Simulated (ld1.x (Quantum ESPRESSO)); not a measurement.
# americium (Am) PAW: all-electron and pseudo phase curves

americium, PAW, made with ld1.x (Quantum ESPRESSO) 7.5 (PBE, scalar-relativistic). Core [Xe] 4f14 5d10, reference 5f7 6s2 6p6 6d0 7s1.5 7p0.5. Waves: 6s (bound): rcut 2.60, rcutus 2.80 bohr; 7s (bound): rcut 2.60, rcutus 2.80 bohr; 6p (bound): rcut 2.25, rcutus 2.80 bohr; 7p (bound): rcut 2.25, rcutus 2.80 bohr; 6d (bound, empty): rcut 3.50, rcutus 4.62 bohr; 6d channel at 4.65 Ry: rcut 3.50, rcutus 4.62 bohr; 5f (bound): rcut 1.20, rcutus 1.50 bohr; 5f channel at 3.45 Ry: rcut 1.20, rcutus 1.50 bohr. Local part: all-electron potential smoothed inside 2.60 bohr (lloc = -1). Core correction: Bessel-smoothed model core inside 1.20 bohr. Augmentation charge: BESSEL, radius 1.20 bohr.

The phase is arctan(r·u′/u) with u = r·R(r), unwrapped; energies in Ry, scanned from -6 to 5 Ry. A pole is an energy at which the radial function vanishes at the test radius. The pseudo phase is shifted by a multiple of π to meet the all-electron one at the reference energy, and phase errors are pseudo minus all-electron; the curves can meet again beyond the range given. Levels narrower than the energy grid can be missing from the lists of poles.

```
channel  radius (bohr)  reference energy (Ry)  poles, all-electron      poles, pseudo  unbroken range about the reference energy with phases within 0.05 rad  phase error 1 Ry above the reference energy (rad)
      s           5.03                  -0.32          -0.07, 2.10        -0.07, 2.13                                                              below 3.3                                             +0.007
      p           5.03                  -0.10           0.55, 2.99         0.54, 2.87                                                              below 1.4                                             -0.004
      d           5.03                  -0.13    -0.01, 1.61, 4.36  -2.25, 0.06, 4.34                                                           -0.2 to -0.1                                             +2.479
      f           5.03                  -0.25           1.24, 3.33         1.24, 3.33                                                        the whole range                                             +0.001
```

Note: ghost state, extra bound levels that the all-electron valence spectrum of the same l lacks: d at -31.5 eV (p not tested). A true bound ghost makes a file unfit for plane-wave use. Its overlap operator is not positive definite in a basis up to 400 Ry (lowest eigenvalue p -0.31), so the file is unfit for use: the generalised eigenproblem breaks down once the basis is large enough, and its test numbers describe a broken file.

Phases in the f channel:

```csv
E (Ry),all-electron,pseudo
-6.00,1.491,1.491
-5.48,1.487,1.487
-4.96,1.483,1.483
-4.44,1.478,1.478
-3.92,1.473,1.473
-3.40,1.466,1.466
-2.88,1.458,1.458
-2.36,1.446,1.446
-1.84,1.432,1.432
-1.32,1.410,1.410
-0.80,1.374,1.374
-0.28,1.238,1.238
0.24,1.031,1.031
0.76,-1.206,-1.205
1.28,-1.585,-1.585
1.80,-1.805,-1.804
2.32,-4.187,-4.185
2.84,-4.625,-4.625
3.36,-4.716,-4.716
3.88,-4.790,-4.789
4.40,-4.967,-4.966
4.92,-7.401,-7.392
```

The phases are scanned on a grid, which can step over a narrow ghost, so a range of agreement may be shorter than given.

Timing: the run behind this took 1.6 s (wall time) on one thread (processor not recorded).
